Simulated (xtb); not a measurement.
Relaxation of H7Si3 (intended: SMILES [SiH3][SiH][SiH3]; bond Si1-Si2 stretched by 0.9 A). Method: GFN2-xTB (xtb).

```bash
xtb start.xyz --gfn 2 --chrg 0 --uhf 1 --ohess vtight --cycles 600 --iterations 500
```

```xyz
10

Si    -0.373229     2.138662    -1.298049
Si    -0.001662    -0.961652    -0.623863
Si     0.215299    -1.769831     1.510667
H      0.816814     2.914109    -1.676602
H     -0.920166     2.801135    -0.107964
H     -1.341302     2.344182    -2.384591
H      0.926130    -1.625343    -1.567819
H      1.497180    -2.361746     1.898346
H     -0.792540    -2.802401     1.790778
H     -0.026388    -0.677214     2.459275
```

Output:

```
   -------------------------------------------------
          |                Calculation Setup                |
           -------------------------------------------------

          program call               : xtb start.xyz --gfn 2 --chrg 0 --uhf 1 --ohess vtight --cycles 600 --iterations 500
          coordinate file            : start.xyz


molecular fragmentation (1/2 indicates fragments):
1221112222
# atoms in fragment 1/2:     4     6
 fragment masses (1/2) :       31.11       60.20
CMA distance (Bohr)    :   7.650
constraining FC (au)   :  0.0500

           -------------------------------------------------
          |                 G F N 2 - x T B                 |
           -------------------------------------------------

        Reference                      10.1021/acs.jctc.8b01176
      * Hamiltonian:
        H0-scaling (s, p, d)           1.850000    2.230000    2.230000
        zeta-weighting                 0.500000
      * Dispersion:
        s8                             2.700000
        a1                             0.520000
        a2                             5.000000
        s9                             5.000000
      * Repulsion:
        kExp                           1.500000    1.000000
        rExp                           1.000000
      * Coulomb:
        alpha                          2.000000
        third order                    shell-resolved
        anisotropic                    true
        a3                             3.000000
        a5                             4.000000
        cn-shift                       1.200000
        cn-exp                         4.000000
        max-rad                        5.000000


          ...................................................
          :                      SETUP                      :
          :.................................................:
          :  # basis functions                  37          :
          :  # atomic orbitals                  34          :
          :  # shells                           16          :
          :  # electrons                        19          :
          :  max. iterations                   500          :
          :  Hamiltonian                  GFN2-xTB          :
          :  restarted?                      false          :
          :  GBSA solvation                  false          :
          :  PC potential                    false          :
          :  electronic temp.          300.0000000     K    :
          :  accuracy                    1.0000000          :
          :  -> integral cutoff          0.2500000E+02      :
          :  -> integral neglect         0.1000000E-07      :
          :  -> SCF convergence          0.1000000E-05 Eh   :
          :  -> wf. convergence          0.1000000E-03 e    :
          :  Broyden damping             0.4000000          :
          :  net charge                          0          :
          :  unpaired electrons                  1          :
          ...................................................

 iter      E             dE          RMSdq      gap      omega  full diag
   1     -8.6024454 -0.860245E+01  0.689E+00    0.81       0.0  T
   2     -8.6162607 -0.138153E-01  0.713E+00    0.81       1.0  T
   3     -8.6945780 -0.783173E-01  0.377E+00    0.79       1.0  T
   4     -8.6868334  0.774465E-02  0.301E+00    0.79       1.0  T
   5     -8.7040892 -0.172558E-01  0.929E-01    0.80       1.0  T
   6     -8.7043396 -0.250479E-03  0.406E-01    0.81       1.0  T
   7     -8.7043799 -0.402377E-04  0.346E-01    0.81       1.0  T
   8     -8.7045052 -0.125309E-03  0.171E-01    0.81       1.0  T
   9     -8.7045777 -0.724557E-04  0.453E-02    0.81       1.0  T
  10     -8.7045788 -0.110450E-05  0.150E-02    0.81       2.1  T
  11     -8.7045791 -0.300997E-06  0.905E-03    0.81       3.5  T
  12     -8.7045793 -0.217393E-06  0.237E-03    0.81      13.4  T
  13     -8.7045793 -0.644735E-08  0.753E-04    0.81      42.0  T
  14     -8.7045793  0.936184E-09  0.621E-04    0.81      50.9  T

   *** convergence criteria satisfied after 14 iterations ***

         #    Occupation            Energy/Eh            Energy/eV
      -------------------------------------------------------------
         1        2.0000           -0.7230604             -19.6755
       ...           ...                  ...                  ...
         4        2.0000           -0.4160995             -11.3226
         5        2.0000           -0.4155954             -11.3089
         6        2.0000           -0.4135280             -11.2527
         7        2.0000           -0.4127482             -11.2315
         8        2.0000           -0.3845104             -10.4631
         9        2.0000           -0.3306931              -8.9986
        10        1.0000           -0.2780804              -7.5670 (HOMO)
        11        0.0000           -0.2484951              -6.7619 (LUMO)
[...]
                             8 H    0.890
     4   1 H    0.985 --     1 Si   0.890
     5   1 H    0.979 --     1 Si   0.891
     6   1 H    0.979 --     1 Si   0.890
     7   1 H    0.984 --     2 Si   0.895
     8   1 H    0.985 --     3 Si   0.890
     9   1 H    0.979 --     3 Si   0.890
    10   1 H    0.979 --     3 Si   0.891
 ---------------------------------------------------------------------------

Topologies differ in total number of bonds
Writing topology from bond orders to xtbtopo.mol

molecular dipole:
                 x           y           z       tot (Debye)
 q only:       -0.183      -0.142      -0.121
   full:        0.089      -0.031      -0.068       0.296
molecular quadrupole (traceless):
                xx          xy          yy          xz          yz          zz
 q only:        3.766       1.393      -2.449      -0.984       2.609      -1.317
  q+dip:        2.375       0.614      -1.642      -0.968       1.687      -0.733
   full:        3.070       0.875      -2.256      -1.350       2.764      -0.814

           -------------------------------------------------
          |                Geometry Summary                 |
           -------------------------------------------------

      molecular mass/u    :       91.3120814
   center of mass at/Å    :       -0.1164750      -0.0688092      -0.0493361
  moments of inertia/u·Å² :        0.3335731E+02   0.2920830E+03   0.3130931E+03
rotational constants/cm⁻¹ :        0.5053655E+00   0.5771520E-01   0.5384223E-01

 * 9 selected distances

     #   Z          #   Z                                           value/Å
Molecule has the following symmetry elements: (sigma)
It seems to be the Cs point group
     1  14 Si       2  14 Si                                      2.2947458 (max)
     2  14 Si       3  14 Si                                      2.2945459
     1  14 Si       4   1 H                                       1.4719601
     1  14 Si       5   1 H                                       1.4677037
     1  14 Si       6   1 H                                       1.4679836
     2  14 Si       7   1 H                                       1.4809573
     3  14 Si       8   1 H                                       1.4719141
     3  14 Si       9   1 H                                       1.4679164
     3  14 Si      10   1 H                                       1.4676555 (min)

 * 2 distinct bonds (by element types)

   Z      Z             #   av. dist./Å        max./Å        min./Å
   1 H   14 Si          7     1.4708701     1.4809573     1.4676555
  14 Si  14 Si          2     2.2946458     2.2947458     2.2945459

           -------------------------------------------------
          |               Frequency Printout                |
           -------------------------------------------------
 projected vibrational frequencies (cm⁻¹)
eigval :       -0.00    -0.00    -0.00    -0.00     0.00     0.00
eigval :       44.45    53.12    90.75   274.27   373.90   394.40
eigval :      418.75   424.99   472.76   547.37   613.91   765.73
eigval :      800.64   805.11   818.64   843.53   848.60  2066.73
eigval :     2152.83  2160.11  2197.92  2198.71  2207.42  2209.16
 reduced masses (amu)
   1: 25.64   2: 21.38   3: 22.15   4: 23.99   5: 23.41   6: 23.67   7:  6.71   8:  1.20
   9: 23.03  10:  4.68  11:  3.21  12: 21.79  13:  3.36  14:  5.09  15:  8.72  16: 24.30
  17:  4.65  18:  3.20  19:  2.87  20:  2.03  21:  2.37  22:  1.79  23:  1.79  24:  1.87
  25:  1.97  26:  1.94  27:  2.05  28:  1.74  29:  1.46  30:  1.85
 IR intensities (km·mol⁻¹)
   1:  0.01   2:  0.04   3:  0.04   4:  0.01   5:  0.03   6:  0.00   7:  0.53   8:  0.05
   9:  2.06  10: 11.35  11: 14.16  12: 11.97  13: 18.58  14: 69.78  15: 36.05  16: 21.87
  17:480.83  18:******  19:112.84  20: 20.10  21:345.75  22: 36.40  23:213.24  24:295.47
  25: 22.22  26:649.95  27: 74.29  28:171.78  29:268.04  30:688.53
 Raman intensities (Ä⁴*amu⁻¹)
   1:  0.00   2:  0.00   3:  0.00   4:  0.00   5:  0.00   6:  0.00   7:  0.00   8:  0.00
   9:  0.00  10:  0.00  11:  0.00  12:  0.00  13:  0.00  14:  0.00  15:  0.00  16:  0.00
  17:  0.00  18:  0.00  19:  0.00  20:  0.00  21:  0.00  22:  0.00  23:  0.00  24:  0.00
  25:  0.00  26:  0.00  27:  0.00  28:  0.00  29:  0.00  30:  0.00
 output can be read by thermo (or use thermo option).
 writing <g98.out> molden fake output.
 recommended (thermochemical) frequency scaling factor: 1.0
           -------------------------------------------------
          |             Thermodynamic Functions             |
           -------------------------------------------------

cs  symmetry found (for desy threshold:  0.10E+00) used in thermo

          ...................................................
          :                      SETUP                      :
          :.................................................:
          :  # frequencies                          24      :
          :  # imaginary freq.                       0      :
          :  linear?                             false      :
          :  only rotor calc.                    false      :
          :  symmetry                               cs      :
          :  rotational number                       1      :
          :  scaling factor                  1.0000000      :
          :  rotor cutoff                   50.0000000 cm⁻¹ :
          :  imag. cutoff                  -20.0000000 cm⁻¹ :
          :.................................................:

    mode    ω/cm⁻¹     T·S(HO)/kcal·mol⁻¹    T·S(FR)/kcal·mol⁻¹   T·S(vib)
   ------------------------------------------------------------------------
       1     44.45    -1.50567 ( 38.45%)    -1.09086 ( 61.55%)    -1.25037
       2     53.12    -1.40057 ( 56.03%)    -1.03815 ( 43.97%)    -1.24122
       3     90.75    -1.08638 ( 91.56%)    -0.87969 (  8.44%)    -1.06895
       4    274.27    -0.46784 ( 99.89%)    -0.55223 (  0.11%)    -0.46793
   ------------------------------------------------------------------------

   temp. (K)  partition function   enthalpy   heat capacity  entropy
                                   cal/mol     cal/K/mol   cal/K/mol   J/K/mol
 298.15  VIB   234.                 3231.030     19.644     20.227
         ROT  0.133E+06              888.752      2.981     26.433
         INT  0.312E+08             4119.782     22.625     46.661
         TR   0.844E+27             1481.254      4.968     39.429
         TOT                        5601.0363    27.5932    86.0897   360.1993

       T/K    H(0)-H(T)+PV         H(T)/Eh          T*S/Eh         G(T)/Eh
   ------------------------------------------------------------------------
    298.15    0.892582E-02    0.631094E-01    0.409040E-01    0.222054E-01
   ------------------------------------------------------------------------

         :::::::::::::::::::::::::::::::::::::::::::::::::::::
         ::                  THERMODYNAMIC                  ::
         :::::::::::::::::::::::::::::::::::::::::::::::::::::
         :: total free energy          -8.660732794955 Eh   ::
         ::.................................................::
         :: total energy               -8.682938147585 Eh   ::
         :: zero point energy           0.054183530895 Eh   ::
         :: G(RRHO) w/o ZPVE           -0.031978178264 Eh   ::
         :: G(RRHO) contrib.            0.022205352630 Eh   ::
         :::::::::::::::::::::::::::::::::::::::::::::::::::::

optimized geometry written to: xtbopt.xyz


           -------------------------------------------------
          | TOTAL ENERGY               -8.682938147585 Eh   |
          | TOTAL ENTHALPY             -8.619828797192 Eh   |
          | TOTAL FREE ENERGY          -8.660732794955 Eh   |
          | GRADIENT NORM               0.000778365705 Eh/α |
          | HOMO-LUMO GAP               2.039373817004 eV   |
           -------------------------------------------------
```

xtb reports convergence, but the final gradient norm is 0.00078 Eh/bohr, above the vtight target though within xtb's default threshold; the Hessian has no imaginary frequencies.
